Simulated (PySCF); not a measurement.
Level of theory: PBE-D3(BJ)/def2-TZVP // r2SCAN-D4/def2-SVP run with PySCF. Gas-phase values, no solvent. 

Reference species: [W(F)6] (neutral, multiplicity 1).

- charge on the central atom (Mulliken) = 1.54 e
- HOMO–LUMO gap = 5.39 eV
- mean distance from the central atom to its bonded neighbours = 1.848 Å
- coordination number = 6

Changed species: [W(F)5(CH3)] (1 of 6 F replaced by CH3; the reference has 0 of 6 F replaced by CH3).

Question: Give the shifts of the charge on the central atom (Mulliken), HOMO–LUMO gap, mean distance from the central atom to its bonded neighbours and coordination number.

Answer: the charge on the central atom (Mulliken) falls by 0.17 e, to 1.37 e; the HOMO–LUMO gap decreases by 1.99 eV, to 3.40 eV; the mean distance from the central atom to its bonded neighbours rises by 0.060 Å, to 1.908 Å; the coordination number stays essentially unchanged.
